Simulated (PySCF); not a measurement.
BH6P3, SMILES PB(P)P. Atoms are numbered in the order given.

```xyz
10

B      0.0415    -0.0144     0.0000
P      0.1255     1.8855     0.0000
H     -0.7677     2.2100     1.0766
H     -0.7677     2.2100    -1.0766
P     -0.1203    -0.9508     1.6501
H      0.6440    -0.0870     2.5040
H      0.8828    -1.9664     1.4940
P     -0.1203    -0.9508    -1.6501
H      0.8828    -1.9664    -1.4940
H      0.6440    -0.0870    -2.5040
```
Charge 0, spin multiplicity 1.

Geometry: PBE-D3(BJ)/def2-SVP. The values are those of a single conformer.

The numbers are results of PBE0/def2-TZVP run with PySCF, not measurements.

ESP charges are fitted to the potential on shells at 1.4 to 2.0 van der Waals radii. Atomic charges (e):

| atom | meta-Löwdin | Löwdin | IAO | Mulliken | ESP fit |
|---|---|---|---|---|---|
| B1 | -0.26 | -1.20 | -0.36 | 0.10 | 0.10 |
| P2 | 0.04 | 0.32 | 0.13 | -0.20 | -0.31 |
| H3 | 0.02 | 0.04 | 0.00 | 0.08 | 0.13 |
| H4 | 0.02 | 0.04 | 0.00 | 0.08 | 0.13 |
| P5 | 0.04 | 0.32 | 0.12 | -0.19 | -0.23 |
| H6 | 0.02 | 0.04 | 0.00 | 0.08 | 0.11 |
| H7 | 0.02 | 0.04 | 0.00 | 0.08 | 0.10 |
| P8 | 0.04 | 0.32 | 0.12 | -0.19 | -0.23 |
| H9 | 0.02 | 0.04 | 0.00 | 0.08 | 0.10 |
| H10 | 0.02 | 0.04 | 0.00 | 0.08 | 0.11 |

Q: Give the Mayer and Wiberg (Löwdin basis) orders of the bonds. (An estimate is asked for; the answer gives what the named calculation found.)

A: 
```
bond    Mayer  Wiberg
------  -----  ------
B1–P2    1.16    1.60
P2–H3    0.94    0.93
P2–H4    0.94    0.93
B1–P5    1.16    1.60
P5–H6    0.94    0.93
P5–H7    0.94    0.93
B1–P8    1.16    1.60
P8–H9    0.94    0.93
P8–H10   0.94    0.93
```
